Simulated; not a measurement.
Reactions of `C[SiH2]CF`.

Calculated with an electronic-structure code (gas phase, PBE0-D4/def2-TZVP geometries, no zero-point term in ΔE). CBS: MP2 limit from def2 TZ/QZ plus the TZ coupled-cluster correction, frozen cores. This one scheme is used for every species. Functionals use def2-TZVPP. B3LYP here is the variant with VWN-RPA as its local correlation; programs differ in this. Elements past krypton have def2 core potentials. For Br, Ge, I, Sn outer-core shells are correlated without core-valence functions, which leaves a few kJ/mol of doubt a bond. Scalar relativity is left out up to krypton. Each species was taken in one conformer, which may not be the lowest.

```csv
reaction,HF/CBS(def2) (kJ/mol),B2PLYP (kJ/mol),B3LYP-D4 (kJ/mol),PBE-D4 (kJ/mol),CCSD(T)/CBS(def2) (kJ/mol)
`C[SiH2]CF` + `C[SiH2]F` → `C[SiH2][SiH](C)F` + `CF`,-1,-6,-11,-20,-9
`C[SiH2]CF` + `[NH2][AlH][OH]` → `C[NH][AlH][OH]` + `FC[SiH3]`,82,88,85,86,91
`C[SiH2]CF` + `[F][SnH2][I]` → `FC[SiH2][SnH2][F]` + `CI`,154,137,133,125,137
`C[SiH2]CF` + `[CH3][GeH2][SH]` → `C[SiH2][GeH2][CH3]` + `FCS`,74,61,58,47,58
`C[SiH2]CF` + `[AlH2][O]P` → `C[SiH2]OP` + `F[CH2][AlH2]`,58,60,58,58,57
`C[SiH2]CF` → `CF` + `C[SiH]`,197,210,211,218,215
`C[SiH2]CF` + NH₃ → `N[SiH2]CF` + CH₄,-63,-56,-55,-46,-52
`C[SiH2]CF` → `CC[SiH2]F`,-204,-197,-190,-180,-201
`C[SiH2]CF` + `CC#N` → `C[SiH2]C` + `N#CCF`,5,4,6,5,3
`C[SiH2]CF` + `OBCCBr` → `FC[SiH2]CBr` + `CCBO`,21,20,20,19,20
```

Largest T1 diagnostic: 0.014, for `[AlH2][O]P`.

Wall times of runs on species here (4 to 14 atoms): PBE-D4/def2-TZVPP single point (27 runs), 0.3 to 6.5 s each on 2 to 4 threads, plus one NVIDIA H100 GPU for one of the runs; PBE0-D4/def2-TZVP vibrational analysis (22 runs), 1.7 s to 4 min each on 2 to 4 threads, plus one NVIDIA H100 GPU for one of the runs. They ran on various AMD EPYC, Arm Neoverse and Intel Xeon processors (where recorded). Some hosts and some GPUs were shared, and the program was a development build.
